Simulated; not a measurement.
A nudged elastic band was laid between two geometries of CH$_{4}$FNSi (8 atoms, charge 0, multiplicity 1).

These are results of RKS revPBE-D4/6-31G* in the program, not measurements.

```
movable images  : 7
climbing image  : yes
spring          : 5.0 eV/Å²
optimiser       : quadratic models (default)
start path      : through a guess of the saddle point
force threshold : 0.05 eV/Å
iteration limit : 60
end points      : relaxed
```

First end point:

```xyz
8
Properties=species:S:1:pos:R:3
N -0.558 1.651 -0.651
C 0.130 0.971 0.208
Si 0.237 -0.929 0.231
F -0.707 -1.404 -1.017
H -1.031 0.998 -1.308
H 0.681 1.563 0.964
H 1.642 -1.408 0.006
H -0.302 -1.499 1.511
```

Last end point:

```xyz
8
Properties=species:S:1:pos:R:3
N 0.144 1.773 -0.632
C -0.345 0.902 0.190
Si 0.080 -0.954 0.199
F -1.270 -1.864 0.061
H 0.769 1.299 -1.316
H -1.033 1.307 0.958
H 0.971 -1.182 -0.989
H 0.775 -1.339 1.474
```

Q: Which bonds break or form, and what moves?

A: No bond is made or broken. The dihedral N1–C2–Si3–H8 goes from -119 to 116°.

Q: Give the energies along the band, and the barrier.

A: The forces met the threshold. The highest image is number 4 of 0 to 8, 0.095 eV above the first end and 0.055 eV above the last; the last end lies 0.040 eV above the first. A vibrational analysis at the climbing image gives one clearly imaginary mode, 108i cm⁻¹: a first-order saddle point.

| image | path coordinate (Å) | energy (eV) | dihedral N1–C2–Si3–H8 (°) |
| --- | --- | --- | --- |
| 0 | 0.00 | 0.000 | -119 |
| 1 | 0.45 | 0.015 | -135 |
| 2 | 0.90 | 0.050 | -150 |
| 3 | 1.35 | 0.082 | -166 |
| 4 | 1.80 | 0.095 | 179 |
| 5 | 2.24 | 0.086 | 164 |
| 6 | 2.69 | 0.065 | 149 |
| 7 | 3.13 | 0.047 | 132 |
| 8 | 3.58 | 0.040 | 116 |

Q: What is the geometry of the highest image?

A: 
```xyz
8
Properties=species:S:1:pos:R:3:forces:R:3
N -0.221 1.711 -0.765 -0.01 0.02 -0.01
C -0.074 0.948 0.269 0.00 -0.02 0.00
Si 0.158 -0.948 0.246 0.02 0.01 0.01
F -1.154 -1.627 -0.451 -0.01 -0.01 -0.01
H -0.193 1.150 -1.640 0.00 0.00 0.00
H -0.094 1.470 1.246 0.00 0.00 0.00
H 1.354 -1.278 -0.601 0.00 0.00 0.00
H 0.316 -1.484 1.639 0.00 0.00 0.00
```

Q: What are the harmonic wavenumbers there?

A: 108i, 174, 318, 553, 606, 712, 733, 839, 902, 950, 1141, 1215, 1402, 1596, 2160, 2183, 2980, 3247 cm⁻¹.

Run time: 100 s on 1 CPU thread of a shared host.
